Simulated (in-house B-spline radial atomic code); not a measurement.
**RPA and G0W0 on PBE0: the francium ion Fr⁷⁺**

Configuration [Xe] 4f14 5d10 6s2, mean-field start PBE0. Computed with an all-electron radial atomic-structure program (B-spline basis): all electrons, scalar-relativistic (spin-free one-electron X2C), finite nucleus, each spin shell either full or empty, empty states to l = 9 with an (l + 1/2)⁻⁴ tail; G0W0 by contour deformation at full frequency.

Without the two-electron picture change, the correlation of inner shells comes somewhat too large for so heavy an element.

Command:
```bash
python run_gw.py task.json out
```
Settings (radii: box in bohr, nucleus in fm):
```
Z                        87
electrons                80
configuration            [Xe] 4f14 5d10 6s2
hamiltonian              x2c
method                   pbe0
lmax                     9
rms_radius               5.6951
spin_polarised           False
box_radius               8.41
intervals                65
ion_configuration        [Xe] 4f14 5d10 6s1
```

Time taken, with all properties: 14 s on 1 thread of Arm Neoverse V1 (shared host).

Energies (hartree):

| term | value |
| --- | --- |
| mean-field total | -24254.30410 |
| Hartree-Fock functional on these orbitals | -24248.01296 |
| direct second order | -8.1757 |
| second-order exchange | 2.0194 |
| SOSEX correction | 1.9163 |

Q: What is the RPA correlation energy, and what remains with SOSEX?

A: RPA gives -7.2906 hartree (-2.48 eV per electron); RPA + SOSEX gives -5.3743, and the second-order doubles -6.1563 hartree (no singles). RPA lacks exchange-type terms and so overcorrelates at short range.

Quasi-particle levels (eV):

```json
{"level": "6s", "occupied": "yes", "mean field": "-103.57", "Σx - vxc": "-2.53", "Σc": "?", "QP weight": "?", "G0W0": "?"}
{"level": "5d", "occupied": "yes", "mean field": "-141.61", "Σx - vxc": "-7.85", "Σc": "-0.03", "QP weight": "0.936", "G0W0": "-149.49"}
{"level": "6p", "occupied": "no", "mean field": "-79.99", "Σx - vxc": "5.46", "Σc": "-1.75", "QP weight": "0.975", "G0W0": "-76.28"}
```

G0W0 = mean field + (Σx - vxc) + Σc, with Σc (partial-wave tail included) taken at the quasi-particle energy. Only the outer levels were computed. Levels of low weight are left out.

Q: Where does G0W0 put 6s?

A: At -108.89 eV, with Σc = -2.78 eV and a quasi-particle weight of 0.974. The tabulated removal energy is 106 ± 2.1 eV (NIST, tabulated theory); the calculation leaves out spin-orbit coupling, Breit and QED terms, and what these don't explain is the method's own error.

Q: What does it cost to remove one electron (to [Xe] 4f14 5d10 6s1) by differences of total energies, each species on its own start (correlation terms add to the Hartree-Fock functional)?

A: PBE0 108.43 eV, Hartree-Fock functional 105.79 eV, + RPA 108.73 eV, + RPA + SOSEX 108.12 eV, + second order 109.61 eV. Tabulated: 106 ± 2.1 eV (NIST, tabulated theory); the calculation leaves out spin-orbit coupling, Breit and QED terms, and what these don't explain is the method's own error.
